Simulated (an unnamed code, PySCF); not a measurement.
The PySCF input:
```python
from pyscf import gto, scf, dft

mol = gto.Mole()
mol.atom = '''
    C     0.668656    0.149336   -0.275165
    N    -0.398264   -0.092347    0.284521
    H    -1.224084   -0.249586   -0.340656
'''
mol.basis = 'cc-pvtz'
mol.charge = 0
mol.spin = 2
mol.verbose = 4
mol.build()

mf = dft.UKS(mol)
mf.xc = 'bhandhlyp'
mf.grids.atom_grid = (99, 590)
mf.grids.prune = None
mf.kernel()
```

### Question
Write the same job for the unnamed code.

### Answer
Several could match; the one computed here: 
Unnamed-code input:
```yaml
crystal:
  periodic: [false, false, false]
  atoms:
    - {symbol: C, position_ang: [0.66865584, 0.14933588, -0.27516482]}
    - {symbol: N, position_ang: [-0.39826442, -0.09234702, 0.28452070]}
    - {symbol: H, position_ang: [-1.22408413, -0.24958612, -0.34065594]}
basis:
  gaussian:
    orbitals: cc-pVTZ
hamiltonian:
  xc: {name: BHLYP}
magnetization: {spin_polarized: true, initial_magnetization: 2}
accuracy: high
```

Both were run: PySCF gave -93.211363 Eh and the unnamed code -93.211363 Eh, 0.000 mEh apart.
